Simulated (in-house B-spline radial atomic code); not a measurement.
# Ionising the francium ion Fr⁵⁺ with different functionals

Computed with an all-electron radial atomic-structure program (B-spline basis): four-component Dirac-Coulomb Hamiltonian, Fermi nucleus of rms radius 5.6951 fm, spin-restricted, spherical fractional occupations for the functionals, and exact exchange of hybrids averaged over the configuration. The ionisation energy is the difference of two self-consistent energies, [Xe] 4f14 5d10 6s2 6p2 → [Xe] 4f14 5d10 6s2 6p1, without Breit or QED terms; ε is the level of the shell that loses the electron (mean over j). The electron is taken from both j subshells in proportion to 2j + 1, so the result is a j average, not the step between ground levels.

```tsv
method	rung	ΔSCF (eV)	-ε(6p) (eV)
B97-1	global hybrid	64.34	59.94
wB97X	range-separated hybrid	64.39	62.78
HSE06	range-separated hybrid	64.45	59.86
CAM-B3LYP	range-separated hybrid	64.67	61.91
```

Q: Among the functionals, which spreads more, the ΔSCF values or the orbital energies?

A: The orbital energies: ΔSCF values span about 0.33 eV and the orbital energies 2.92 eV; here energy differences depend much less on the functional than eigenvalues do.

Q: How do they compare with the NIST value?

A: NIST lists 67 eV ± 2 (tabulated theory, ground level to ground level). Errors run from -2.66 to -2.33 eV; all lie within about twice that uncertainty, so the table can't rank the methods.

Timing: 4 timed runs behind this took 4.8 to 19 s of wall time each, on one thread (processor not recorded).
